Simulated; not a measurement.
C7H18OSn, SMILES `C[CH2][Sn]([CH2]C)([CH2]C)[O]C` at its PBE0-D4/def2-TZVP geometry, where that method's forces vanish. The species carries charge 0 and has multiplicity 1. Sn takes the def2 core potential.

```xyz
27

C    -2.1988    0.7362   -2.0798
C    -0.7683    1.1184   -1.7249
Sn   -0.0196    0.0155   -0.0333
C    -1.1907    0.1826    1.7546
C    -0.7024   -0.7563    2.8500
C     2.0872    0.2974    0.3182
C     2.4120    1.6613    0.9139
O    -0.2907   -1.9019   -0.4885
C     0.3186   -2.4366   -1.6261
H    -2.8917    0.9685   -1.2667
H    -2.2894   -0.3340   -2.2816
H    -2.5504    1.2705   -2.9679
H    -0.6878    2.1855   -1.4989
H    -0.0907    0.9259   -2.5614
H    -2.2239   -0.0429    1.4782
H    -1.1724    1.2246    2.0864
H    -0.7121   -1.7957    2.5140
H    -1.3303   -0.6910    3.7440
H     0.3212   -0.5229    3.1565
H     2.4087   -0.5086    0.9829
H     2.6095    0.1508   -0.6307
H     3.4850    1.7781    1.0951
H     2.1085    2.4777    0.2521
H     1.9061    1.8170    1.8711
H     1.4181   -2.3986   -1.5804
H     0.0338   -3.4904   -1.7216
H     0.0105   -1.9311   -2.5552
```

**Question.** What forces (eV/Å) does r2SCAN-D4/def2-TZVPP give on these atoms in the Gaussian-basis code of the program? (An estimate is asked.)

**Answer.** Computed: 
```
C1  -0.127 -0.043 -0.021
C2   0.077  0.093 -0.078
Sn3  0.018  0.080  0.003
C4  -0.112  0.073  0.002
C5   0.054 -0.094  0.087
C6   0.104 -0.112 -0.028
C7   0.017  0.124  0.053
O8  -0.187 -0.026  0.256
C9   0.135 -0.109 -0.248
H10  0.009 -0.004 -0.011
H11  0.001  0.014  0.003
H12 -0.002 -0.007  0.007
H13  0.004 -0.004 -0.003
H14  0.002  0.004  0.001
H15  0.005  0.005  0.001
H16 -0.004 -0.005 -0.007
H17  0.001  0.018  0.010
H18  0.008 -0.004 -0.005
H19 -0.015 -0.005 -0.006
H20  0.002 -0.002 -0.006
H21 -0.002 -0.003  0.003
H22 -0.009  0.004  0.000
H23  0.003 -0.011  0.011
H24  0.006 -0.001 -0.014
H25  0.014  0.002  0.000
H26  0.000  0.005  0.003
H27 -0.002  0.009 -0.013
```

Wall-clock times of runs on this molecule (27 atoms): PBE0-D4/def2-TZVPP single point, 2.1 s; r2SCAN-D4/def2-TZVPP single point, 2.5 s; PBE0-D4/def2-TZVP relaxation, 21 s. They ran on one NVIDIA H100 GPU, with 6 threads (processor not recorded). Some GPUs were shared with other jobs. The program was a development build.
